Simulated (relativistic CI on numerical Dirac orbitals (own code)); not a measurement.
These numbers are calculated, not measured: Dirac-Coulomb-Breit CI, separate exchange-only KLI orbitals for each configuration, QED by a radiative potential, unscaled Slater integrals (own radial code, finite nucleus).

Configurations in the expansion (outside the closed core [Ar] 3d10): 4s2.4p6.4d10.4f12, 4s2.4p6.4d9.4f13, 4s2.4p6.4d10.4f11.5s, 4s2.4p6.4d8.4f14, 4s2.4p6.4d10.4f10.5s2, 4s2.4p6.4d10.4f11.5p, 4s2.4p5.4d10.4f13, 4s2.4p6.4d10.4f10.5s.5p, 4s2.4p6.4d10.4f11.5d, 4s2.4p6.4d9.4f12.5s, 4s2.4p6.4d10.4f10.5p2, 4s2.4p6.4d10.4f10.5s.5d, 4s2.4p6.4d9.4f11.5s2, 4s2.4p4.4d10.4f14, 4s.4p6.4d10.4f13, 4s2.4p6.4d8.4f13.5s, 4s2.4p6.4d10.4f11.5f, 4s2.4p6.4d9.4f12.5p, 4s2.4p5.4d9.4f14, 4s2.4p6.4d10.4f11.6s, 4s2.4p6.4d10.4f11.5g, 4s2.4p6.4d10.4f11.6p, 4s2.4p6.4d8.4f13.5d, 4s2.4p6.4d10.4f11.6d, 4s2.4p5.4d10.4f12.5s, 4p6.4d10.4f14, 4s.4p6.4d9.4f14, 4s2.4p6.4d10.4f11.7s, 4s2.4p4.4d10.4f13.5s, 4s.4p6.4d10.4f12.5s, 4s.4p5.4d10.4f14, 4s.4p5.4d10.4f13.5s, 4p6.4d10.4f13.5s, 4s.4p6.4d10.4f12.6s. Levels of other configurations are missing.

At this charge energies of transitions that change n are usually good to better than 1 %, and those within a shell (Δn = 0) to a few per cent.

Outline of the computed level scheme of No XLV. Lowest level of each configuration: 4s2.4p6.4d10.4f12 3H_6 at 0.000 eV; 4s2.4p6.4d10.4f11.5s 5I°_8 at 323.149 eV.

Some strong electric-dipole decays among the lowest 45 levels: 4s2.4p6.4d10.4f11.5s 3D°_1 → 4s2.4p6.4d10.4f12 1D_2 (3.6e+07 s⁻¹); 4s2.4p6.4d10.4f11.5s 3D°_1 → 4s2.4p6.4d10.4f12 3P_0 (2.3e+07 s⁻¹); 4s2.4p6.4d10.4f11.5s 3P°_2 → 4s2.4p6.4d10.4f12 1D_2 (2.1e+07 s⁻¹); 4s2.4p6.4d10.4f11.5s 3F°_3 → 4s2.4p6.4d10.4f12 1D_2 (2.0e+07 s⁻¹); 4s2.4p6.4d10.4f11.5s 3I°_6 → 4s2.4p6.4d10.4f12 3H_5 (1.2e+07 s⁻¹); 4s2.4p6.4d10.4f11.5s 1H°_5 → 4s2.4p6.4d10.4f12 3F_4 (9.6e+06 s⁻¹); 4s2.4p6.4d10.4f11.5s 3H°_6 → 4s2.4p6.4d10.4f12 3H_6 (8.6e+06 s⁻¹); 4s2.4p6.4d10.4f11.5s 3D°_3 → 4s2.4p6.4d10.4f12 3F_4 (7.1e+06 s⁻¹).

LS names give the leading component of a level, which can be under half, so a name can repeat, a term be missing and a line seem to break the LS rules.

Cost: the calculation behind this needed 9.5 s on one thread (processor not recorded).
